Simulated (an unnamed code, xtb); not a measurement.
Ranking isomers of C5H6BNO

10 gas-phase structures of C5H6BNO, from a drawn sample of its isomers (lower ones may exist). Each was relaxed with GFN2-xTB; where two conformers were screened, the lower at r2SCAN-D4/def2-SVP is listed:

A. `Bc1cccn1C=O`, a singlet
B. `Bc1cc[nH]c1C=O`, a singlet
C. `Bn1ccc(C=O)c1`, a singlet
D. `Bc1cc(C=O)c[nH]1`, a singlet
E. `Bc1ccn(C=O)c1`, a singlet
F. `Bc1c[nH]c(C=O)c1`, a singlet
G. `Bc1c[nH]cc1C=O`, a singlet
H. `Bc1[nH]ccc1C=O`, a singlet
I. `Bc1ccc(C=O)[nH]1`, a singlet
J. `Bn1cccc1C=O`, a singlet

Task: Which do you expect lowest at r2SCAN-D4/def2-SVP, and how would the others follow?

Result: Calculated order at r2SCAN-D4/def2-SVP: J (0.0), C (1.4), I (35.6), A (40.7), F (42.7), D (46.1), H (46.6), B (47.3), E (61.4), G (62.7) kJ/mol. Less than 1 kcal/mol parts J and C; A and F; F and D; D and H; H and B; E and G, so the order within those pairs means little. CCSD(T)/def2-SVP + ΔMP2/def2-TZVPP after further relaxation puts C lowest instead.

Energies above the lowest of each column, in kJ/mol; the last columns are at PBE-D3(BJ)/def2-SVP geometries and were run for some of them only (a dash: not run or not comparable):

```csv
structure,GFN2-xTB,HF/STO-3G,r2SCAN-D4/def2-SVP,PBE-D3(BJ)/def2-SVP,CCSD(T)/def2-SVP + ΔMP2/def2-TZVPP
J,1.5,11.2,0.0,0.0,8.0
C,0.0,0.0,1.4,1.6,0.0
I,67.0,91.9,35.6,33.9,53.9
A,42.8,82.1,40.7,38.8,53.6
F,77.5,100.0,42.7,42.1,58.5
D,77.3,92.9,46.1,44.8,60.9
H,77.9,96.8,46.6,–,–
B,80.0,105.8,47.3,–,–
E,55.7,91.0,61.4,–,–
G,90.9,107.0,62.7,–,–
```

CCSD(T)/def2-SVP + ΔMP2/def2-TZVPP puts C lowest of those it was run on; r2SCAN-D4/def2-SVP picks J, PBE-D3(BJ)/def2-SVP picks J. CCSD(T)/def2-SVP + ΔMP2/def2-TZVPP orders those it was run on as C (0.0), J (8.0), A (53.6), I (53.9), F (58.5), D (60.9) kJ/mol. Less than 1 kcal/mol parts A and I; F and D, so the order within those pairs means little. Flexible structures stand in one conformer each, not always the lowest. Frequencies (GFN2-xTB) were run for A, C, D, F, I, J alone. ΔMP2 is the change of the MP2 energy from the smaller to the larger basis.

Over these structures GFN2-xTB departs from r2SCAN-D4/def2-SVP by 15.6 kJ/mol on average once a common shift is removed. The r2SCAN-D4/def2-SVP energy: about 1.7 s on a shared host. (unnamed code, xtb 6.7.1.)

Hardware used for the timed runs behind this: 2 threads of Intel Xeon 6975P-C (Granite Rapids). The machines were shared, and the unnamed code was a development build.
